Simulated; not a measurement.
Level of theory: CAM-B3LYP-D3(BJ)/def2-SVPD // PBE0-D3(BJ)/def2-SVP. Isolated molecules, 0 K electronic values unless said otherwise.

Reference species: B19- (B6 wheel inside B13) (charge -1, multiplicity 1).

The HOMO comes out as -4.09 eV.

Changed species: B9- wheel.

Q: Give the shifts of the HOMO.

A: the HOMO rises by 1.34 eV, to -2.75 eV.
